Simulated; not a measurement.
Reactions of `F[SiH](F)[SiH2]Cl`.

Program: an electronic-structure code. Geometries: PBE0-D4/def2-TZVP. ΔE: electronic, gas phase. CBS: MP2 limit from def2 TZ/QZ plus the TZ coupled-cluster correction, frozen cores. This one scheme is used for every species, atoms too. For atomizations the MP2-based limit and the directly extrapolated one differ by several kJ/mol either way, and by 10 to 25 for some Ge, Se and Sn compounds, so smaller differences from it don't rank the levels. No spin–orbit coupling; open shells (•) take unrestricted orbitals. Spin–orbit coupling would lower the free atoms: a little for Cl, F, Si. Each species was taken in one conformer, which may not be the lowest.

Question: Order these by ΔE at CCSD(T)/CBS, lowest first. (Best estimate.)
A. `F[SiH](F)[SiH2]Cl` → `F[Si](F)([SiH3])Cl`
B. `F[SiH](F)[SiH2]Cl` → F• + `F[SiH][SiH2]Cl`•
C. `F[SiH](F)[SiH2]Cl` + SiH₄ → `F[SiH]([SiH3])[SiH2]Cl` + H–F
D. `F[SiH](F)[SiH2]Cl` + `[F][Al]1[NH]C[S]1` → `F[Si](F)(F)[SiH2]Cl` + `C1[NH][AlH][S]1`
E. `F[SiH](F)[SiH2]Cl` + `N[SiH](O)O` → `O[SiH](O)N[SiH2]Cl` + `F[SiH2]F`
F. `F[SiH](F)[SiH2]Cl` → Cl• + 2 F• + 3 H• + 2 Si•
G. `F[SiH](F)[SiH2]Cl` + `OCBCl` → `F[SiH2][SiH2]Cl` + `OC(F)BCl`
H. `F[SiH](F)[SiH2]Cl` → Cl• + `F[SiH](F)[SiH2]`•

Answer: E (-92.9 kJ/mol), A (-24.6 kJ/mol), D (+19.6 kJ/mol), C (+143.8 kJ/mol), G (+213.9 kJ/mol), H (+449.9 kJ/mol), B (+662.6 kJ/mol), F (+2797.4 kJ/mol).

Largest T1 diagnostic: 0.014, for `F[SiH](F)[SiH2]`•.

Wall times of runs on species here (2 to 12 atoms): PBE0-D4/def2-TZVP relaxation (16 runs), 0.76 to 88 s each on 2 to 4 threads, plus one NVIDIA H100 GPU for one of the runs; PBE0-D4/def2-TZVP vibrational analysis (13 runs), 1.2 s to 4.7 min each on 2 to 4 threads. They ran on various AMD EPYC and Arm Neoverse processors (where recorded). Some hosts and some GPUs were shared, and the program was a development build.
